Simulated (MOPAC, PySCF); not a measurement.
C$_{2}$H$_{4}$BN, SMILES `[H]/B=C/N=C` (B–C–N–C torsion 180°), neutral singlet in the gas phase. 

Cartesian coordinates (Å):
```xyz
8

B      1.9840     0.0224     0.4295
C      0.6559    -0.2508     0.1370
N     -0.3904     0.6075     0.4869
C     -1.5740     0.2864     0.1855
H      3.1169     0.2069     0.6529
H      0.4188    -1.1818    -0.3914
H     -1.8222    -0.6408    -0.3419
H     -2.3889     0.9502     0.4554
```
Charge 0, multiplicity 1.

All levels are single points at this geometry (CAM-B3LYP-D3(BJ)/def2-TZVP); Pople sets use spherical d functions. Orbital energies aren't observables, and empty levels follow the basis.

PM6 in MOPAC gives gap (eV) = 8.35.

Q: Estimate the gap (eV) from each of these levels: CAM-B3LYP-D3(BJ)/def2-TZVP in PySCF; PBE-D3(BJ)/def2-TZVP in PySCF; B3LYP/3-21G in PySCF; AM1 in MOPAC; PM3 in MOPAC.

A: 
```tsv
level	gap (eV)
CAM-B3LYP-D3(BJ)/def2-TZVP in PySCF	6.91
PBE-D3(BJ)/def2-TZVP in PySCF	2.53
B3LYP/3-21G in PySCF	4.22
AM1 in MOPAC	9.31
PM3 in MOPAC	9.92
```
